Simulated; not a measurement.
Program: an electronic-structure code. Geometries: PBE0-D4/def2-TZVP. ΔE: electronic, gas phase. CBS: MP2 limit from def2 TZ/QZ plus the TZ coupled-cluster correction, frozen cores. This one scheme is used for every species. DFT in def2-TZVPP. HSE06 is defined as in plane-wave codes. For Ge outer-core shells are correlated without core-valence functions, which leaves a few kJ/mol of doubt a bond. Scalar relativity is left out up to krypton. Each species was taken in one conformer, which may not be the lowest.

Reaction (ligand exchange at a Ge–N bond): `O=C=[N][Ge]([Cl])([Cl])[Cl]` + ethylmethylamine → `CC[N](C)[Ge]([Cl])([Cl])[Cl]` + `N=C=O`

`O=C=[N][Ge]([Cl])([Cl])[Cl]`:

Cartesian coordinates in Å:
```
O -2.682 1.062 0.751
C -1.547 0.849 0.670
N -0.350 0.690 0.649
Ge 0.803 -0.353 -0.260
Cl 0.793 0.175 -2.310
Cl 0.261 -2.391 -0.055
Cl 2.721 -0.032 0.556
```

`CCNC`:

Cartesian coordinates in Å:
```
C 0.339 1.785 0.405
C 0.331 0.274 0.490
N -0.546 -0.302 -0.507
C -0.538 -1.746 -0.504
H -0.672 2.181 0.526
H 0.977 2.217 1.179
H 0.720 2.123 -0.564
H -0.033 -0.039 1.475
H 1.365 -0.109 0.410
H -0.285 0.043 -1.423
H -1.170 -2.124 -1.311
H 0.466 -2.191 -0.615
H -0.955 -2.112 0.439
```

`CC[N](C)[Ge]([Cl])([Cl])[Cl]`:

Z-matrix (Å, degrees):
```
C
C 1 1.518
H 1 1.092 2 110.0
H 1 1.092 2 110.4 3 119.8
H 1 1.092 2 112.0 3 -119.4
N 2 1.458 1 112.4 3 -178.0
H 2 1.100 1 110.1 3 58.9
H 2 1.093 1 108.7 3 -57.6
Ge 6 1.801 2 117.7 1 141.0
C 6 1.450 2 114.8 1 -73.6
Cl 9 2.146 6 114.5 2 71.3
Cl 9 2.127 6 109.5 2 -168.5
Cl 9 2.128 6 109.3 2 -48.6
H 10 1.099 6 112.4 2 -57.4
H 10 1.093 6 110.0 2 63.2
H 10 1.091 6 110.5 2 -178.7
```

`N=C=O`:

```xyz
4

N     0.242   -0.726   -0.032
C    -0.384    0.306    0.031
O    -1.101    1.216    0.098
H     1.242   -0.796   -0.097
```

(1) Is it downhill or uphill in electronic energy at CCSD(T)/CBS, and by how much? (Estimate.)

(2) What do these levels give: revPBE-D4, r2SCANh-D4, r2SCAN0-D4, B2PLYP, PBE, BLYP, r2SCANh, r2SCAN0, HSE06, MP2/def2-SVP, CCSD/def2-SVP, CCSD(T)/def2-SVP? (An estimate is asked.)

Largest T1 diagnostic among the species: 0.018.

## Answers

(1) The calculation gave: Uphill: ΔE = +2.3 kcal/mol.

(2) The program gave: revPBE-D4 2.0, r2SCANh-D4 3.4, r2SCAN0-D4 3.9, B2PLYP 4.7, PBE 3.9, BLYP 5.4, r2SCANh 4.1, r2SCAN0 4.7, HSE06 5.0, MP2/def2-SVP 2.5, CCSD/def2-SVP 3.6, CCSD(T)/def2-SVP 2.7 kcal/mol.

From BLYP to BHLYP (50 % exact exchange), in def2-TZVPP and without D4, ΔE moves by +1.6 kcal/mol. The D4 term adds −3.1 kcal/mol with B3LYP and −1.9 kcal/mol with PBE0; it sums over pairs of atoms, weighted by their polarisabilities, and B3LYP, whose exchange is more repulsive, gets the larger term. Leaving LDA and LC-ωPBE aside and taking each functional with its dispersion term where it has one, the values, not all of them listed here, spread over 3.0 kcal/mol, from BLYP-D4 to B2PLYP. LDA lies −3.7 kcal/mol from PBE without D4.

B3LYP here is the variant with VWN-RPA as its local correlation; programs differ in this.

Wall times of runs on species here (4 to 16 atoms): revPBE-D4/def2-TZVPP single point (4 runs), 1 to 3.1 s each on 2 to 4 threads, plus one NVIDIA H100 GPU for one of the runs; PBE0-D4/def2-TZVPP single point (4 runs), 1.1 to 7 s each on 2 to 4 threads, plus one NVIDIA H100 GPU for one of the runs; CCSD(T)/def2-SVP single point (4 runs), 0.55 to 16 s each on 2 to 4 threads, plus one NVIDIA H100 GPU for one of the runs; r2SCANh-D4/def2-TZVPP single point (4 runs), 2.2 to 11 s each on 2 to 4 threads, plus one NVIDIA H100 GPU for one of the runs; PBE0-D4/def2-TZVP relaxation (4 runs), 13 to 52 s each on 2 to 4 threads, plus one NVIDIA H100 GPU for one of the runs; PBE0-D4/def2-TZVP vibrational analysis (4 runs), 16 s to 4.3 min each on 2 to 4 threads, plus one NVIDIA H100 GPU for one of the runs. They ran on AMD EPYC 7R13 or Arm Neoverse V2 (where recorded). Some hosts and some GPUs were shared, so the times are rough. The program was a development build.
